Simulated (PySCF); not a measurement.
# Relativistic effects on the NMR shieldings of `[Cl][Zr+2]12345678([Cl])(<-[cH]9[cH]->1[cH]->2[cH-]->3[cH]->49)<-[cH]1[cH]->5[cH]->6[cH-]->7[cH]->81`, C10H10Cl2Zr

Geometry (Å), atoms numbered from 1 in this order:
```xyz
23

Zr    0.6935   -0.0010    0.0007
C    -1.3179    0.1874    1.4485
C    -0.4038    1.1824    1.8665
C     0.7199    0.5284    2.4316
C     0.5088   -0.8623    2.3410
C    -0.7413   -1.0789    1.7125
H    -2.3348    0.3625    1.1199
H    -0.5869    2.2512    1.8844
H     1.5529    1.0140    2.9269
H     1.1477   -1.6301    2.7603
H    -1.2338   -2.0389    1.6054
C    -1.1721   -0.6185   -1.5287
C     0.0104   -1.1637   -2.0764
C     0.8483   -0.0903   -2.4641
C     0.1783    1.1178   -2.1633
C    -1.0651    0.7948   -1.5757
H    -2.0595   -1.1803   -1.2622
H     0.1989   -2.2137   -2.2669
H     1.7964   -0.1800   -2.9833
H     0.5172    2.1126   -2.4278
H    -1.8559    1.5016   -1.3529
Cl    2.2956    1.6909    0.0135
Cl    2.3034   -1.6857   -0.0100
```

[PySCF 2.14.0: GIAO shieldings; PBE/pcSseg-1 (x2c-TZVPall-2c with s functions decontracted on Zr), IEF-PCM dichloromethane, Gaussian nuclear model, GFN2-xTB geometry] The geometry comes from tight binding, so the shape of the complex may be an artefact.

Equivalent atoms are averaged.

Isotropic shieldings, scalar-relativistic X2C:
```csv
atoms,σ (ppm)
Zr1,1894
C2/C3/C4/C5/C6/C12/C13/C14/C15/C16,56.6
H7/H8/H9/H10/H11/H17/H18/H19/H20/H21,24.81
```

(1) Give the shieldings of the two-component calculation and the changes.

(2) How much does spin–orbit coupling lower the total energy, and what happens to the HOMO–LUMO gap?

Results:

(1) 
```tsv
atoms	place against the nearest atom past Zn	spin change	σ, full (ppm)
Zr1	itself	+385	2279
C2/C3/C4/C5/C6/C12/C13/C14/C15/C16	bonded	+0.4	57.0
H7/H8/H9/H10/H11/H17/H18/H19/H20/H21	2 bonds away	-0.02	24.79
```

Spin change: spin–orbit X2C less spin-free X2C; at a heavy nucleus it also holds the spin-dependent field terms, which shield all compounds of the element alike (a few ppm at F already). Among H and C the largest spin change is at C2/C3/C4/C5/C6/C12/C13/C14/C15/C16 (bonded): shielded by 0.4 ppm, so its chemical shift falls against a spin-free estimate.

(2) With screened-nuclear spin–orbit coupling the energy falls by 5.2 eV, nearly all of it in the cores of the heavy atoms; the gap stays at 3.07 eV.

Of two timed runs behind this (inputs of 23 atoms), the shorter took 2.6 min of wall time and the longer 5.6 min, on one thread of Arm Neoverse V2. The hosts were shared with other jobs, which can slow a run.
